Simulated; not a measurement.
Consider the formal exchange of groups at a B–C bond: `CCB(C)O` + `NCBCl` → `CCB(O)BCl` + `CCN`.

Isolated molecules relaxed with PBE0-D4/def2-TZVP; ΔE leaves out vibrations. CCSD(T)/CBS is the MP2 limit (def2-TZVPP, def2-QZVPP) plus CCSD(T) − MP2 in def2-TZVPP, frozen cores. Functionals use def2-TZVPP. B3LYP here is the variant with VWN-RPA as its local correlation; programs differ in this. HSE06 is defined as in plane-wave codes. Each species was taken in one conformer, which may not be the lowest.

| level | ΔE (kJ/mol) | difference from CCSD(T)/CBS |
| --- | --- | --- |
| LDA (SPW92) | 90.2 | 13.3 |
| PBE-D4 | 79.3 | 2.4 |
| revPBE-D4 | 77.5 | 0.6 |
| BLYP-D4 | 77.8 | 0.9 |
| r2SCAN-D4 | 86.1 | 9.2 |
| B97M-V | 86.8 | 9.9 |
| PBE0-D4 | 81.3 | 4.4 |
| B3LYP-D4 | 80.1 | 3.2 |
| r2SCANh-D4 | 86.3 | 9.4 |
| r2SCAN0-D4 | 86.6 | 9.7 |
| HSE06-D4 | 81.2 | 4.3 |
| BHLYP-D4 | 81.4 | 4.5 |
| CAM-B3LYP-D4 | 82.1 | 5.2 |
| ωB97X-V | 78.2 | 1.3 |
| ωB97M-V | 84.7 | 7.8 |
| B2PLYP | 79.4 | 2.5 |
| PBE-QIDH | 82.0 | 5.1 |
| PBE | 78.9 | 2.0 |
| revPBE | 75.2 | -1.7 |
| BLYP | 76.5 | -0.4 |
| r2SCAN | 86.2 | 9.3 |
| PBE0 | 81.0 | 4.1 |
| B3LYP | 79.3 | 2.4 |
| r2SCANh | 86.4 | 9.5 |
| r2SCAN0 | 86.6 | 9.7 |
| HSE06 | 81.0 | 4.1 |
| BHLYP | 81.2 | 4.3 |
| CAM-B3LYP | 82.0 | 5.1 |
| LC-ωPBE | 82.0 | 5.1 |
| HF/def2-SVP | 77.9 | 1.0 |
| MP2/def2-SVP | 75.7 | -1.2 |
| CCSD/def2-SVP | 69.8 | -7.1 |
| HF/def2-TZVPP | 76.2 | -0.7 |
| MP2/def2-TZVPP | 81.5 | 4.6 |
| SCS-MP2/def2-TZVPP | 75.8 | -1.1 |
| CCSD/def2-TZVPP | 76.0 | -0.9 |
| SCS-MP2/def2-QZVPP | 76.7 | -0.2 |
| HF/CBS(def2) | 76.5 | -0.4 |
| MP2/CBS(def2) | 82.9 | 6.0 |
| CCSD/CBS(def2) | 77.4 | 0.5 |
| CCSD(T)/CBS | 76.9 | 0 |

Largest T1 diagnostic among the species: 0.013.

At CCSD(T), def2-SVP lies −8.5 kJ/mol from the extrapolated value and def2-TZVPP −1.4 kJ/mol. Leaving LDA and LC-ωPBE aside and taking each functional with its dispersion term where it has one, the values spread over 9.3 kJ/mol, from revPBE-D4 to B97M-V. LDA lies +11.3 kJ/mol from PBE without D4.

CCSD(T)/CBS has its own doubt, a few kJ/mol and more with outer-core shells, so smaller differences from it don't rank the levels.

Wall-clock times of runs on species here (9 to 14 atoms): revPBE-D4/def2-TZVPP single point (4 runs), 0.9 to 2.1 s each; PBE0-D4/def2-TZVPP single point (4 runs), 1.2 to 3 s each; CCSD(T)/def2-SVP single point (4 runs), 1.2 to 8 s each; r2SCANh-D4/def2-TZVPP single point (4 runs), 1.8 to 4.9 s each; wB97M-V/def2-TZVPP single point (4 runs), 4.1 to 12 s each; CCSD(T)/def2-TZVPP single point (4 runs), 19 s to 4.1 min each. They ran on 2 to 4 threads of Arm Neoverse V2 (where recorded). Some hosts were shared, so the times are rough. The program was a development build.
